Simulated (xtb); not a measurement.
xtb input (GFN1-xTB):

```bash
xtb mol.xyz --gfn 1 --sp --chrg 0 --uhf 2
```
mol.xyz:
```
3

Nb     0.33012928     0.36377529    -0.22728905
O     -0.88446054     1.26817127    -0.98382573
Cl    -0.37997744    -1.47412690     1.01114454
```

Output:

```
           -------------------------------------------------
          |                Calculation Setup                |
           -------------------------------------------------

           -------------------------------------------------
          |                 G F N 1 - x T B                 |
           -------------------------------------------------

        Reference                      10.1021/acs.jctc.7b00118
      * Hamiltonian:
        H0-scaling (s, p, d)           1.850000    2.250000    2.000000
        zeta-weighting                 0.000000
      * Dispersion:
        s8                             2.400000
        a1                             0.630000
        a2                             5.000000
        s9                             0.000000
      * Repulsion:
        kExp                           1.500000
        rExp                           1.000000
      * Coulomb:
        alpha                          2.000000
        third order                    atomic
        anisotropic                    false
      * Halogen bond correction:
        rad-scale                      1.300000
        damping                        0.440000

          ...................................................
          :                      SETUP                      :
          :.................................................:
          :  # basis functions                  24          :
          :  # atomic orbitals                  22          :
          :  # shells                            8          :
          :  # electrons                        18          :
          :  # halogen bonds                     1          :
          :  max. iterations                   250          :
          :  Hamiltonian                  GFN1-xTB          :
          :  restarted?                      false          :
          :  GBSA solvation                  false          :
          :  PC potential                    false          :
          :  electronic temp.          300.0000000     K    :
          :  accuracy                    1.0000000          :
          :  -> integral cutoff          0.2500000E+02      :
          :  -> integral neglect         0.1000000E-07      :
          :  -> SCF convergence          0.1000000E-05 Eh   :
          :  -> wf. convergence          0.2000000E-04 e    :
          :  Broyden damping             0.4000000          :
          :  net charge                          0          :
          :  unpaired electrons                  2          :
          ...................................................

 iter      E             dE          RMSdq      gap      omega  full diag
   1    -10.4888664 -0.104889E+02  0.148E+01    1.14       0.0  T
   2    -10.5865332 -0.976668E-01  0.109E+01    0.59       1.0  T
   3    -10.8437171 -0.257184E+00  0.481E+00    0.74       1.0  T
   4    -10.3260142  0.517703E+00  0.132E+01    1.22       1.0  T
   5    -10.8522028 -0.526189E+00  0.226E+00    0.75       1.0  T
   6    -10.8611555 -0.895265E-02  0.133E+00    0.78       1.0  T
   7    -10.8633309 -0.217544E-02  0.988E-01    0.78       1.0  T
   8    -10.8654067 -0.207575E-02  0.466E-01    0.80       1.0  T
   9    -10.8659573 -0.550604E-03  0.127E-01    0.81       1.0  T
  10    -10.8659994 -0.420928E-04  0.313E-02    0.81       1.8  T
  11    -10.8660020 -0.267773E-05  0.357E-03    0.81      16.2  T
  12    -10.8660021 -0.324961E-07  0.109E-03    0.81      52.8  T
  13    -10.8660021 -0.327477E-08  0.558E-05    0.81    1034.3  T
  14    -10.8660021 -0.789235E-11  0.161E-05    0.81    3589.5  T

   *** convergence criteria satisfied after 14 iterations ***

         #    Occupation            Energy/Eh            Energy/eV
      -------------------------------------------------------------
         1        2.0000           -0.8997894             -24.4845
       ...           ...                  ...                  ...
         4        2.0000           -0.4770207             -12.9804
         5        2.0000           -0.4763685             -12.9626
         6        2.0000           -0.4727310             -12.8637
         7        2.0000           -0.4667190             -12.7001
         8        2.0000           -0.4611041             -12.5473
         9        1.0000           -0.3635924              -9.8939
        10        1.0000           -0.3613735              -9.8335 (HOMO)
        11        0.0000           -0.3316525              -9.0247 (LUMO)
        12                         -0.3217862              -8.7562
        13                         -0.2847948              -7.7497
        14                         -0.1492149              -4.0603
        15                         -0.0232786              -0.6334
       ...                                ...                  ...
        22                          0.3637656               9.8986
      -------------------------------------------------------------
                  HL-Gap            0.0297210 Eh            0.8088 eV
             Fermi-level           -0.3794087 Eh          -10.3242 eV

 transition dipole moment (au) for excitation:           9          10
     X       Y       Z
   0.0042  -0.0319  -0.0449  total (au/Debye):    0.055   0.141
 dE (eV)             :    0.060
 oscillator strength :  0.63958E-05

 SCC (total)                   0 d,  0 h,  0 min,  0.003 sec
 SCC setup                      ...        0 min,  0.000 sec (  2.044%)
 Dispersion                     ...        0 min,  0.000 sec (  0.819%)
 classical contributions        ...        0 min,  0.000 sec (  0.453%)
 integral evaluation            ...        0 min,  0.001 sec ( 18.417%)
 iterations                     ...        0 min,  0.001 sec ( 32.821%)
 molecular gradient             ...        0 min,  0.001 sec ( 20.158%)
 printout                       ...        0 min,  0.001 sec ( 25.074%)

         :::::::::::::::::::::::::::::::::::::::::::::::::::::
         ::                     SUMMARY                     ::
         :::::::::::::::::::::::::::::::::::::::::::::::::::::
         :: total energy             -10.830805121852 Eh    ::
         :: gradient norm              0.020896105915 Eh/a0 ::
         :: HOMO-LUMO gap              0.808750306087 eV    ::
         ::.................................................::
         :: SCC energy               -10.866002085183 Eh    ::
         :: -> electrostatic           0.070969870309 Eh    ::
         :: repulsion energy           0.036049900301 Eh    ::
         :: dispersion energy         -0.000852936970 Eh    ::
         :: halogen bond corr.         0.000000000000 Eh    ::
         :: add. restraining           0.000000000000 Eh    ::
         :: total charge               0.000000000011 e     ::
         :::::::::::::::::::::::::::::::::::::::::::::::::::::

           -------------------------------------------------
          |                Property Printout                |
           -------------------------------------------------

    * Orbital Energies and Occupations

         #    Occupation            Energy/Eh            Energy/eV
      -------------------------------------------------------------
         1        2.0000           -0.8997894             -24.4845
         2        2.0000           -0.7014352             -19.0870
         3        2.0000           -0.4871526             -13.2561
         4        2.0000           -0.4770207             -12.9804
         5        2.0000           -0.4763685             -12.9626
         6        2.0000           -0.4727310             -12.8637
         7        2.0000           -0.4667190             -12.7001
         8        2.0000           -0.4611041             -12.5473
         9        1.0000           -0.3635924              -9.8939
Note: The following floating-point exceptions are signalling: IEEE_DENORMAL
normal termination of xtb
        10        1.0000           -0.3613735              -9.8335 (HOMO)
        11        0.0000           -0.3316525              -9.0247 (LUMO)
        12                         -0.3217862              -8.7562
        13                         -0.2847948              -7.7497
        14                         -0.1492149              -4.0603
        15                         -0.0232786              -0.6334
        16                         -0.0217999              -0.5932
        17                         -0.0213492              -0.5809
        18                         -0.0109431              -0.2978
        19                         -0.0060885              -0.1657
        20                          0.0049418               0.1345
        21                          0.2629822               7.1561
        22                          0.3637656               9.8986
      -------------------------------------------------------------
                  HL-Gap            0.0297210 Eh            0.8088 eV
             Fermi-level           -0.3794087 Eh          -10.3242 eV

  Mulliken/CM5 charges         n(s)   n(p)   n(d)
     1Nb    0.96603  1.32630   0.483  0.410  3.141
     2O    -0.58300 -0.86471   1.719  4.864  0.000
     3Cl   -0.38304 -0.46159   1.865  5.525 -0.008

Wiberg/Mayer (AO) data.
largest (>0.10) Wiberg bond orders for each atom

 ---------------------------------------------------------------------------
     #   Z sym  total        # sym  WBO       # sym  WBO       # sym  WBO
 ---------------------------------------------------------------------------
     1  41 Nb   3.286 --     2 O    2.277     3 Cl   1.008
     2   8 O    2.320 --     1 Nb   2.277
     3  17 Cl   1.051 --     1 Nb   1.008
 ---------------------------------------------------------------------------

Topologies differ in total number of bonds
Writing topology from bond orders to xtbtopo.mol

 dipole moment from electron density (au)
     X       Y       Z
   3.2328   0.2777   0.1069  total (Debye):    8.252

           -------------------------------------------------
          | TOTAL ENERGY              -10.830805121852 Eh   |
          | GRADIENT NORM               0.020896105915 Eh/α |
          | HOMO-LUMO GAP               0.808750306087 eV   |
           -------------------------------------------------

------------------------------------------------------------------------
------------------------------------------------------------------------
 total:
 SCF:
```
